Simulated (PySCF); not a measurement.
H2N, charge -1, singlet, at the geometry optimised at the base level (a state made from the parent by changing its charge) (in this run its highest filled SCF level lies above zero, so its values depend strongly on the basis, on diffuse functions most of all). Base run: B3LYP/6-31G*, frequencies in PySCF.

PySCF was given this input:
```python
from pyscf import gto, scf, dft
from pyscf.hessian import thermo

mol = gto.Mole()
mol.atom = '''
    N     0.006462    0.149949    0.033900
    H    -0.812263   -0.488787   -0.127514
    H     0.767029   -0.560853   -0.109789
'''
mol.basis = '6-31g*'
mol.charge = -1
mol.spin = 0
mol.verbose = 3
mol.build()

mf = dft.RKS(mol)
mf.xc = 'b3lyp'
mf.kernel()
hess = mf.Hessian().kernel()
freq = thermo.harmonic_analysis(mf.mol, hess)
print('frequencies / cm-1', freq['freq_wavenumber'].round(1))
th = thermo.thermo(mf, freq['freq_au'], 298.15, 101325)
thermo.dump_thermo(mf.mol, th)
```

Each row names what was changed in the base input (with any setting that the change needs).

| change | lowest frequency (cm⁻¹, imaginary negative) | highest frequency (cm⁻¹) | ZPE (kcal/mol) | G - E (kcal/mol) | S (cal/mol/K) | symmetry number |
|---|---|---|---|---|---|---|
| base | 1624 | 3099 | 11.09 | -0.04 | 45.3 | 2 |
| temperature (K) = 1500 | 1624 | 3099 | 11.09 | -65.20 | 60.3 | 2 |
| rotations projected out = off | -17 | 3098 | 11.11 | -1.60 | 52.5 | 2 |
| grids.level = 5 | 1624 | 3099 | 11.09 | -0.04 | 45.3 | 2 |
| grids.level = 1 | 1623 | 3099 | 11.09 | -0.04 | 45.3 | 2 |
| temperature (K) = 400 | 1624 | 3099 | 11.09 | -4.78 | 47.7 | 2 |
| basis, same geometry = cc-pVDZ | 1543 | 3121 | 11.05 | -0.08 | 45.3 | 2 |
| basis, same geometry = STO-3G | 1976 | 3570 | 12.75 | 1.62 | 45.3 | 2 |
| pressure (Pa) = 100 | 1624 | 3099 | 11.09 | -4.14 | 59.0 | 2 |

Harmonic values, unscaled, for an ideal gas; the base geometry was optimised at the base level, and rows that don't name a geometry use it.
